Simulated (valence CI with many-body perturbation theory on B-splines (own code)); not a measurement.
The numbers below are computed, except where a source is named.
## Cn79+: input, log and results

The program does CI of the valence electrons with many-body perturbation theory for a frozen closed Dirac-Fock core.

Command, and the settings that its task file holds:

```sh
python run_cv.py task.json out
```

```
atom Cn  Z=112  mass_number=285  rms_radius_fm=6.0716
core [Ar] 3d10 4s1
valence 4s2 4p3
avg = 1
basis = S
breit = 1
cap = 10000
capref = 1200
cscale = 1
de = 0.0
dress = 0
eps = 2e-08
extrap = 1
h = 0.27
hh = 1
l2 = 3
lcore = 6
maxit = 60
n2 = 5
natural = 1
nlev = 20
nno = [3, 3, 3, 2, 1]
nroot = 26
nsp = [3, 3, 2, 1, 0]
pt2 = 1
qed = 1
rpa = 1
s1 = 1
s2 = 1
s3 = 1
screen = 1
tol = 2e-05
whole = 1
```

Q: What became of the run, and why?

A: It gave no result: the perturbation theory needs a core of closed shells. The program said: "the core must hold closed shells only".
